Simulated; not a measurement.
cis-PdI2(PEt3)2 (C12H30I2P2Pd). Total charge 0; singlet. Geometry PBE-D4/def2-SVP.

Cartesian coordinates in Å:
```
C -1.1344 0.6670 3.2854
C -0.0470 0.0639 4.1719
C 0.7156 1.6294 1.2981
C 0.6397 3.0180 1.9368
C -2.1641 1.5237 0.7010
C -3.4244 0.7023 0.4216
C 0.6739 -2.2235 -2.6718
C -0.7134 -2.6330 -3.1610
C -0.0802 0.5061 -2.1432
C 0.5275 0.9063 -3.4892
C 2.4517 -0.5553 -1.0812
C 3.1903 -1.4772 -0.1086
I 0.2613 -4.1598 0.2249
I -2.2618 -2.5407 2.4187
P -0.7877 0.5349 1.4681
P 0.6538 -0.9846 -1.2914
Pd -0.4790 -1.6048 0.6328
H -1.2936 1.7452 3.5011
H -2.0969 0.1399 3.4441
H 0.9343 0.5648 4.0406
H -0.3276 0.1589 5.2395
H 0.0785 -1.0149 3.9531
H 0.9250 1.7160 0.2135
H 1.5587 1.0409 1.7185
H -0.2177 3.6077 1.5529
H 0.5467 2.9641 3.0395
H 1.5609 3.5948 1.7149
H -2.3811 2.3787 1.3771
H -1.7618 1.9574 -0.2385
H -3.8326 0.2446 1.3448
H -4.2110 1.3397 -0.0306
H -3.2076 -0.1379 -0.2699
H 1.2864 -1.7813 -3.4864
H 1.2173 -3.1042 -2.2735
H -1.2898 -1.7768 -3.5681
H -0.6271 -3.3880 -3.9670
H -1.2972 -3.0878 -2.3367
H -0.0129 1.3477 -1.4258
H -1.1642 0.2854 -2.2428
H 1.6168 1.0998 -3.4140
H 0.3747 0.1282 -4.2626
H 0.0536 1.8366 -3.8643
H 2.9214 -0.5715 -2.0882
H 2.4909 0.4973 -0.7305
H 3.1490 -2.5366 -0.4311
H 4.2548 -1.1787 -0.0229
H 2.7301 -1.4427 0.9002
```

In the def2 sets I, Pd take a core potential; there is no spin–orbit coupling. Single mean-field runs in def2-SVP, def2-TZVP are fitted with def2-universal-jkfit. Another isomer (singlet) lies 0.56 eV lower at PBE0-D4/def2-TZVP; other spin states weren't run for this one.

Task: Estimate the orbital energies around the gap (eV) with PBE-D4/def2-SVP, PBE-D4/def2-TZVP, B97M-V/def2-TZVP, PBE0-D4/def2-SVP, PBE0-D4/def2-TZVP.

Result: 
```csv
orbital,PBE-D4/def2-SVP,PBE-D4/def2-TZVP,B97M-V/def2-TZVP,PBE0-D4/def2-SVP,PBE0-D4/def2-TZVP
HOMO−13,-8.10,-8.14,-8.54,-9.58,-9.58
HOMO−12,-8.07,-8.10,-8.53,-9.49,-9.47
HOMO−11,-8.00,-8.02,-8.45,-9.41,-9.38
HOMO−10,-7.72,-7.75,-8.16,-9.09,-9.06
HOMO−9,-7.15,-7.24,-7.64,-8.69,-8.71
HOMO−8,-6.65,-6.76,-7.06,-8.27,-8.32
HOMO−7,-6.63,-6.74,-7.04,-8.22,-8.28
HOMO−6,-6.11,-6.20,-6.41,-7.24,-7.28
HOMO−5,-6.01,-6.11,-6.32,-7.17,-7.21
HOMO−4,-5.64,-5.77,-6.00,-7.04,-7.12
HOMO−3,-5.00,-5.16,-5.41,-6.12,-6.24
HOMO−2,-4.92,-5.06,-5.33,-6.01,-6.12
HOMO−1,-4.60,-4.76,-5.00,-5.70,-5.82
HOMO,-4.35,-4.51,-4.74,-5.37,-5.48
LUMO,-2.77,-2.87,-2.76,-2.13,-2.19
LUMO+1,-0.81,-1.10,-1.09,-0.10,-0.36
LUMO+2,-0.16,-0.64,-0.60,0.65,0.13
LUMO+3,0.10,-0.20,-0.07,0.93,0.64
LUMO+4,0.36,-0.15,-0.06,1.19,0.65
LUMO+5,0.46,0.05,0.13,1.29,0.87
```

Wall time of the runs with 47 atoms in the input: PBE-D4/def2-SVP single point, 6 s; PBE-D4/def2-TZVP single point, 9.5 s; PBE0-D4/def2-SVP single point, 12 s; B97M-V/def2-TZVP single point, 14 s; PBE0-D4/def2-TZVP single point, 15 s. They ran on one NVIDIA H100 GPU, with 4 threads of AMD EPYC 7R13. Launch command: `dft run in.yaml --threads 4 --pin off --events-out ev --progress --plain --max-ram 66560MiB --backend cuda --devices 0, --max-vram 37GiB`. The times give a sense of scale, and aren't a controlled comparison. The hosts and some GPUs were shared, and the program was a development build.
